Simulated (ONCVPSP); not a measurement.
# PBEsol ONCV dataset for Au (Z = 79), scalar-relativistic all-electron reference.

ONCVPSP 4.0.1 input, shortened (lines: element, Z, core and valence counts, functional; n l f; lmax; l rc ep ncon nbas qcut; lloc lpopt rc5 dvloc0; l nproj debl; icmod fcfact rcfact), PBEsol, scalar-relativistic:

```
  Au 79.00   10    4  -116133      upf
    1    0    2.00
    2    0    2.00
    2    1    6.00
    3    0    2.00
    3    1    6.00
    3    2   10.00
    4    0    2.00
    4    1    6.00
    4    2   10.00
    4    3   14.00
    5    0    2.00
    5    1    6.00
    5    2   10.00
    6    0    1.00
    2
    0    1.20    0.00    4    8   12.70
    1    1.55    0.00    4    8    8.30
    2    1.20    0.00    3    6    7.00
    2    5    1.20    0.00
    0    2    1.10
    1    2    3.20
    2    0    0.40
    3    4.00    1.30
```

All-electron outer shells of the reference configuration (PBEsol, scalar-relativistic, ld1.x):

```tsv
shell	level (eV)	outermost node (bohr)	outermost maximum (bohr)
5s	-108.44	0.48	0.84
4f	-81.19	–	0.37
5p	-59.80	0.52	0.96
5d	-6.90	0.56	1.21
6s	-5.80	1.11	2.32
```

Q: Is a potential produced?

A: No. ONCVPSP 4.0.1 stopped with "ERROR pspot: first pseudo wave function has node, program will stop": the optimised pseudo-wave of the first projector has a node, so the radial equation cannot be inverted for a potential. It happened in the s channel.

The ONCVPSP run behind this lasted 0.16 s of wall time on one thread (processor not recorded).
